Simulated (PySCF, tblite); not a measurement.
Isomers of C9H9PSi, one GFN2-xTB conformer each. Single-point energies are computed at PBE0/pcSseg-1 (PySCF, gas phase, no added dispersion term), electronic only.

| SMILES | GFN2-xTB relative energy (kJ/mol) |
| --- | --- |
| [SiH3]c1ccpc2ccccc12 | 1.9 |
| [SiH3]c1cpc2ccccc2c1 | 0.0 |
| [SiH3]c1cpcc2ccccc12 | 3.7 |

Q: What does PBE0/pcSseg-1 give for the same structures?

A: 
| SMILES | PBE0/pcSseg-1 E (Eh) | PBE0/pcSseg-1 (kJ/mol) | GFN2-xTB (kJ/mol) | point group |
| --- | --- | --- | --- | --- |
| [SiH3]c1cpc2ccccc2c1 | -978.47306 | 0.0 | 0.0 | – |
| [SiH3]c1ccpc2ccccc12 | -978.47151 | 4.1 | 1.9 | Cs |
| [SiH3]c1cpcc2ccccc12 | -978.47091 | 5.6 | 3.7 | Cs |

Both levels put the same isomer lowest; measured from each level's own lowest isomer, the values differ by up to 2.2 kJ/mol ([SiH3]c1ccpc2ccccc12: 1.9 against 4.1). Neighbours about 10 kJ/mol apart or less ([SiH3]c1cpc2ccccc2c1 and [SiH3]c1ccpc2ccccc12; [SiH3]c1ccpc2ccccc12 and [SiH3]c1cpcc2ccccc12) can change places with a better method, another conformer or zero-point energy.

Q: Which frontier levels, dipoles and rotational constants go with these structures?

A: 
```csv
SMILES,"HOMO (eV, PBE0/pcSseg-1)",LUMO (eV),dipole (D),"A, B, C (MHz)"
[SiH3]c1cpc2ccccc2c1,-6.46,-2.03,1.67,"1744, 566.3, 429.6"
[SiH3]c1ccpc2ccccc12,-6.50,-2.16,1.04,"1098, 866.2, 486.9"
[SiH3]c1cpcc2ccccc12,-6.66,-2.03,1.92,"1048, 866.8, 477.0"
```

Q: What happens when harmonic zero-point energies from GFN2-xTB frequencies are added?

A: 
```
              SMILES  ZPE (kJ/mol)  electronic (kJ/mol)  with ZPE (kJ/mol)
[SiH3]c1cpc2ccccc2c1         369.4                  0.0                0.0
[SiH3]c1ccpc2ccccc12         370.6                  4.1                5.2
[SiH3]c1cpcc2ccccc12         370.5                  5.6                6.7
```

The zero-point energies span 1.2 kJ/mol. The order is unchanged.

Wall time of the runs with 20 atoms in the input, where recorded: PBE0/pcSseg-1 NMR shielding in PySCF (3 runs), 55 s to 2.5 min each. They ran on one thread of Arm Neoverse V2 (where recorded). Each time covers all that its run computed. Some hosts were shared with other jobs.
